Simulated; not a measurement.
Bonds to the group Y in Y-Sb(OH)2. Isolated molecules, 0 K electronic values unless said otherwise. Each species was relaxed from one start; no search for lower structures was made at this level. In the def2 sets, heavy atoms carry core potentials. Strings in code marks are SMILES.

The numbers are results of PBE-D3(BJ)/def2-TZVP // B3LYP-D3(BJ)/def2-SVP, not measurements.

```json
[
 {"species": "group removed as a radical", "LUMO (eV)": "–", "HOMO (eV)": "–", "vertical ionisation energy (Delta-SCF) (eV)": "–"},
 {"species": "Y = ethyl (`C[CH2][Sb]([OH])[OH]`)", "LUMO (eV)": "-1.55", "HOMO (eV)": "-5.99", "vertical ionisation energy (Delta-SCF) (eV)": "8.82"},
 {"species": "Y = isopropyl (`C[CH](C)[Sb]([OH])[OH]`)", "LUMO (eV)": "-1.53", "HOMO (eV)": "-5.82", "vertical ionisation energy (Delta-SCF) (eV)": "8.53"},
 {"species": "Y = allyl (`[OH][Sb]([CH2]C=C)[OH]`)", "LUMO (eV)": "-1.80", "HOMO (eV)": "-5.69", "vertical ionisation energy (Delta-SCF) (eV)": "8.30"},
 {"species": "Y = phenyl", "LUMO (eV)": "-1.90", "HOMO (eV)": "-6.24", "vertical ionisation energy (Delta-SCF) (eV)": "8.63"},
 {"species": "Y = trifluoromethyl", "LUMO (eV)": "-2.23", "HOMO (eV)": "-6.88", "vertical ionisation energy (Delta-SCF) (eV)": "9.83"},
 {"species": "Y = 2,2,2-trifluoroethyl (`[OH][Sb]([OH])[CH2]C(F)(F)F`)", "LUMO (eV)": "-1.89", "HOMO (eV)": "-6.58", "vertical ionisation energy (Delta-SCF) (eV)": "9.47"},
 {"species": "Y = but-3-enyl (`C=CC[CH2][Sb]([OH])[OH]`)", "LUMO (eV)": "-1.63", "HOMO (eV)": "-5.97", "vertical ionisation energy (Delta-SCF) (eV)": "8.39"}
]
```
